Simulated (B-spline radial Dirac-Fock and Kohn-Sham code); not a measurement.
Calculated with a B-spline atomic structure program, using Dirac-Fock orbitals of the configuration average with a finite nucleus.

**Question.** This computed X-ray form factor belongs to an atom or ion in its tabulated ground configuration. Which?

```csv
sin θ/λ (Å⁻¹),f₀
0.05,7.000
0.1,6.999
0.4,6.977
0.5,6.964
0.6,6.948
1,6.858
1.2,6.797
1.8,6.555
5,4.453
```

**Answer.** Ra⁸¹⁺, with 7 electrons in [He] 2s2 2p3. f₀ tends to the number of electrons as s goes to zero, which the first rows give only roughly, and the rate of fall reflects the nuclear charge, 88.

**Question.** This computed X-ray form factor belongs to an atom or ion in its tabulated ground configuration. Which?

| sin θ/λ (Å⁻¹) | f₀ |
| --- | --- |
| 0.1 | 4.962 |
| 0.25 | 4.767 |
| 0.45 | 4.306 |
| 1.2 | 2.300 |
| 1.4 | 1.977 |
| 1.6 | 1.749 |
| 3 | 1.117 |
| 3.5 | 0.958 |
| 5 | 0.558 |

**Answer.** Cl¹²⁺, with 5 electrons in [He] 2s2 2p1. f₀ tends to the number of electrons as s goes to zero, which the first rows give only roughly, and the rate of fall reflects the nuclear charge, 17.

**Question.** This computed X-ray form factor belongs to an atom or ion in its tabulated ground configuration. Which?

```
sin θ/λ (Å⁻¹)      f₀
         0.04  10.000
         0.22   9.989
         0.47   9.948
         0.61   9.913
         1.67   9.370
         2.15   8.985
          4.6   6.357
         5.93   4.945
         7.64   3.517
```

**Answer.** Fr⁷⁷⁺, with 10 electrons in [He] 2s2 2p6. f₀ tends to the number of electrons as s goes to zero, which the first rows give only roughly, and the rate of fall reflects the nuclear charge, 87.

**Question.** This computed X-ray form factor belongs to an atom or ion in its tabulated ground configuration. Which?

| sin θ/λ (Å⁻¹) | f₀ |
| --- | --- |
| 0.05 | 28.991 |
| 0.25 | 28.779 |
| 0.3 | 28.683 |
| 0.4 | 28.441 |
| 0.8 | 26.866 |
| 0.9 | 26.343 |
| 1.6 | 21.817 |
| 3 | 12.791 |
| 4 | 8.706 |

**Answer.** Am⁶⁶⁺, with 29 electrons in [Ar] 3d10 4s1. f₀ tends to the number of electrons as s goes to zero, which the first rows give only roughly, and the rate of fall reflects the nuclear charge, 95.

**Question.** This computed X-ray form factor belongs to an atom or ion in its tabulated ground configuration. Which?

```csv
sin θ/λ (Å⁻¹),f₀
0.05,71.602
0.2,66.235
0.45,51.465
0.5,48.696
0.8,35.741
0.9,32.494
1.2,24.779
1.6,18.429
3,10.254
```

**Answer.** Tl⁹⁺, with 72 electrons in [Xe] 4f14 5d4. f₀ tends to the number of electrons as s goes to zero, which the first rows give only roughly, and the rate of fall reflects the nuclear charge, 81.
